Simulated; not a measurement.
A structure relaxed at PBE0-D4/def2-SVP, charge 0, singlet:

```xyz
21

Ta    1.708   -0.238    1.891
N     0.523   -0.083    0.570
Si   -0.642    0.085   -0.714
C    -0.283    1.669   -1.665
C    -2.368    0.164    0.029
C    -0.510   -1.395   -1.868
H     0.736    1.650   -2.083
H    -0.990    1.806   -2.499
H    -0.362    2.548   -1.006
H    -3.136    0.293   -0.751
H    -2.600   -0.760    0.582
H    -2.452    1.009    0.731
H     0.493   -1.454   -2.319
H    -0.690   -2.334   -1.320
H    -1.246   -1.333   -2.686
O     2.215    1.513    2.467
H     1.971    2.403    2.202
O     3.233   -1.188    1.239
H     3.473   -1.571    0.392
O     0.897   -1.198    3.332
H     0.031   -1.587    3.475
```

Problem. Give its formula, name or SMILES and point group.

Solution. Ta(NSiMe3)(OH)3 (C3H12NO3SiTa). Point group C3 (tolerance 0.1 Å).

Problem. Summarise the bond lengths by kind (pairs closer than 1.2 times the sum of covalent radii, bridged metal pairs left out).

Solution. 3 × C–Si 1.88 Å; 3 × O–Ta 1.91 Å; 1 × N–Ta 1.78 Å; 1 × N–Si 1.74 Å; 9 × C–H 1.10 Å; 3 × H–O 0.96 Å. The metal has 4 neighbours: N 1.78 Å, O 1.91 Å, O 1.91 Å, O 1.91 Å.

In the def2 sets Ta takes a core potential; there is no spin–orbit coupling. The relaxation made no stability test and no search for a lower SCF solution.

Time and hardware: the PBE0-D4/def2-SVP relaxation behind this (21 atoms in its input) took 50 s (wall time) on 4 threads of Arm Neoverse V1. The command was `dft run in.yaml --threads 4 --pin off --events-out ev --progress --plain --max-ram 6963MiB`. The host was shared, and the program was a development build.
